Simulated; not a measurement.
Reaction (formal exchange of groups at the Sn–C bond): `CC1=C[CH]1[SnH3]` + `CCN` → `N[CH2][SnH3]` + `CC1=CC1C`

Program: an electronic-structure code. Geometries: PBE0-D4/def2-TZVP. ΔE: electronic, gas phase. CBS: MP2 limit from def2 TZ/QZ plus the TZ coupled-cluster correction, frozen cores. Functionals use def2-TZVPP. def2 core potentials past Kr. For Sn outer-core shells are correlated without core-valence functions, which leaves a few kJ/mol of doubt a bond. Each species was taken in one conformer, which may not be the lowest.

| species | PBE0-D4 energy (Eh) |
| --- | --- |
| `CC1=C[CH]1[SnH3]` | -371.29254 |
| `CCN` | -135.06578 |
| `N[CH2][SnH3]` | -311.25982 |
| `CC1=CC1C` | -195.09696 |

(1) Work out ΔE.

Largest T1 diagnostic among the species: 0.012.

Answers

(1) ΔE = (-311.25982) + (-195.09696) − (-371.29254) − (-135.06578) = 0.00154 Eh = +0.04 eV. CCSD(T)/CBS gives +0.06 eV.

Wall times of runs on species here: CCSD(T)/def2-TZVPP single point (4 runs), 19 s to 3.1 min each. They ran on 2 to 4 threads of various AMD EPYC and Arm Neoverse processors (where recorded), plus one NVIDIA H100 GPU for one of the runs. Some shared hosts and GPUs; development build.
